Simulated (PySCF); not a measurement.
Species: In(NCMe)H3, C₂H₆InN.
Geometry (PBE0-D3(BJ)/def2-SVP, Å), atoms numbered from 1 in this order:
```
atom  x, y, z in Å
In1    0.000    0.006   -2.674
N2    -0.011    0.000   -0.245
C3    -0.005   -0.002    0.908
C4     0.003   -0.004    2.356
H5    -1.029   -0.039    2.735
H6     0.492    0.907    2.729
H7     0.551   -0.883    2.725
H8     1.732    0.005   -2.832
H9    -0.869    1.503   -2.847
H10   -0.864   -1.494   -2.854
```

The calculation used TDDFT CAM-B3LYP/def2-SVPD, vertical, gas phase, core orbitals frozen in the response, def2 core potentials past Kr (PySCF). Spin–orbit coupling is left out.

Each state is given a Gaussian of 0.4 eV full width at half maximum, with ε(max) = 2.175×10⁸ f / Δν̃ (Δν̃ the width in cm⁻¹). The cross-section is σ = 3.8235×10⁻²¹ ε cm², given in Mb (10⁻¹⁸ cm²). The width is an assumption, not a result. The curve ends short of the highest state used, and states not computed would add to its high-energy end.

(E (eV), σ (Mb)): (5.56, 0.00), (5.61, 0.01), (5.65, 0.03), (5.70, 0.06), (5.75, 0.13), (5.79, 0.23), (5.84, 0.42), (5.88, 0.65), (5.93, 1.02), (5.98, 1.47), (6.02, 1.86), (6.07, 2.30), (6.11, 2.57), (6.16, 2.75), (6.21, 2.75), (6.25, 2.70), (6.30, 2.75), (6.34, 3.11), (6.39, 4.46), (6.44, 7.51), (6.48, 11.82), (6.53, 20.34), (6.57, 30.10), (6.62, 45.96), (6.66, 60.88), (6.71, 80.35), (6.76, 97.57), (6.80, 107.27), (6.85, 111.91), (6.89, 108.91)

**Question.** Where are the band maxima, and which computed states make them?

**Answer.** 200 nm (6.19 eV), ε about 720, made up of S1 (49%) and S2 (48%) (hardly more than a shoulder); 181 nm (6.85 eV), ε about 29000, made up of S6 (31%), S7 (33%) and S8 (33%) (ε in L mol⁻¹ cm⁻¹; maxima over ε = 5, shares over 10%). The states used: S1 6.16 eV (f 0.0053); S2 6.17 eV (f 0.0052); S3 6.63 eV (f 0.0000); S4 6.71 eV (f 0.0055); S5 6.71 eV (f 0.0099); S6 6.85 eV (f 0.136); S7 6.85 eV (f 0.143); S8 6.86 eV (f 0.144); S9 7.49 eV (f 0.104).

**Question.** Coming from long wavelengths, where does ε first pass 100 L mol⁻¹ cm⁻¹?

**Answer.** At about 213 nm (5.83 eV), 0.33 eV below S1.

**Question.** On this curve, what absorbance would a 10⁻³ mol/L sample give at 193 nm over a 1 cm path?

**Answer.** 193 nm is 6.424 eV, where ε is about 1600 L mol⁻¹ cm⁻¹, so A = ε c l ≈ 1.6 (Beer–Lambert, with the gas-phase spectrum and the assumed width).

**Question.** What would ε be at 6.85 eV, the highest of these maxima, with half the width (0.2 eV)?

**Answer.** About 57500 L mol⁻¹ cm⁻¹ against 29300, a factor of about 1.96; a lone state at its own centre would give exactly 2.

The vertical ionisation energy (ΔSCF) is 9.44 eV, 1.95 eV above S9.

Hardware: Arm Neoverse V1, one thread (shared host). Cost: 48 s wall.
